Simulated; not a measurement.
Results of a calculation; reference values are marked as such.
Question: Excited configurations of Np+: one electron is placed in a higher orbital outside [Rn] 5f5. The ground configuration is [Rn] 5f4 6d1 7s1. Level of theory: scalar-relativistic Kohn-Sham, r2SCAN, spin-unpolarised, spherical densities, finite nucleus; meta-GGA in the generalised Kohn-Sham scheme; Fermi nuclear charge, rms radius 5.7436 fm (a radial shooting solver on a logarithmic mesh with Libxc functionals). Excitation = E - E(ground); binding = E(ion) - E, where the ion is the core of charge +2; n* = 2/sqrt(2 binding) in atomic units, and the quantum defect is n - n*.

outer orbital  excitation (eV)  binding (eV)     n*  quantum defect  eigenvalue (eV)  <r> (bohr)
6d                       0.425         9.155  2.438           3.562           -5.929       3.208
6f                       6.260         3.320  4.049           1.951           -2.339       9.139
7s                      -1.476        11.056  2.219           4.781           -8.597       3.899
7d                       5.239         4.341  3.541           3.459           -3.228       8.142
7f                       7.379         2.201  4.972           2.028           -1.665       15.77

Estimate the row for 7p.

Answer: excitation (eV) 2.143; binding (eV) 7.437; n* 2.705; quantum defect 4.295; eigenvalue (eV) -5.671; <r> (bohr) 5.219. The Delta-SCF ionisation energy is 9.580 eV (NIST Atomic Spectra Database: 11.5 eV, semi-empirical). Self-interaction in the functional shifts the binding energies and quantum defects, so they are the method's values and not measured ones. Spin polarisation and multiplet splitting are left out, so open shells lie too high by an amount that depends on their filling. Spin-orbit splitting is averaged out at the scalar-relativistic level. A negative excitation energy means that this level of theory puts the configuration below the NIST ground configuration.

Beside tabulated values, note that spin-unpolarised runs miss the spin-polarisation part of the exchange energy of open shells, and scalar-relativistic runs lack spin-orbit coupling.

Cost: 8 timed runs behind this took 0.21 to 0.28 s of wall time each (median 0.24 s), on one thread (processor not recorded).
